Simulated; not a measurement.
Polarisabilities and homonuclear dispersion coefficients (atomic units). Level of theory: scalar-relativistic Kohn-Sham, LDA (Slater exchange, Perdew-Wang correlation), spin-unpolarised, spherical densities, finite nucleus; Fermi nuclear charge, rms radius of each element as measured or else 0.836 A^(1/3) + 0.57 fm (a radial shooting solver on a logarithmic mesh with Libxc functionals). Response by self-consistent Sternheimer equations with the Hartree and adiabatic LDA kernel, the relativistic mass of each level held fixed and spin-orbit coupling left out. For heavy and open-shell atoms this level of theory can miss by tens of per cent. "Uncoupled" leaves out the induced potential. Quadrupole and octupole values are given only where no p, d or f shell is open.

| species | configuration | alpha1 (bohr^3) | alpha1, uncoupled | alpha2 (bohr^5) | alpha3 (bohr^7) | C6 | C8 | recommended alpha1 |
|---|---|---|---|---|---|---|---|---|
| Sm+ | [Xe] 4f6 6s1 | 75.08 | 132.8 | - | - | 662.0 | - | - |
| Ag+ | [Kr] 4d10 | 10.74 | 16.92 | 73.00 | 459.6 | 64.57 | 1476 | - |
| Hf+ | [Xe] 4f14 5d1 6s2 | 48.99 | 91.20 | - | - | 481.1 | - | - |
| Ne | [Ne] | 3.057 | 3.490 | 9.689 | 65.38 | 7.409 | 114.9 | 2.6611 +/- 3e-05 |
| Rf+ | [Rn] 5f14 6d1 7s2 | 44.13 | 79.74 | - | - | 460.5 | - | - |
| P | [Ne] 3s2 3p3 | 30.61 | 45.61 | - | - | 232.6 | - | 25 +/- 1 |

Recommended values: Schwerdtfeger and Nagle, table of static dipole polarisabilities (2023 update), measured or computed.

Beside tabulated values, note that spin-unpolarised runs miss the spin-polarisation part of the exchange energy of open shells.

Run times: 6 timed runs behind this took 0.17 to 1.3 s of wall time each (median 0.86 s), on one thread (processor not recorded).
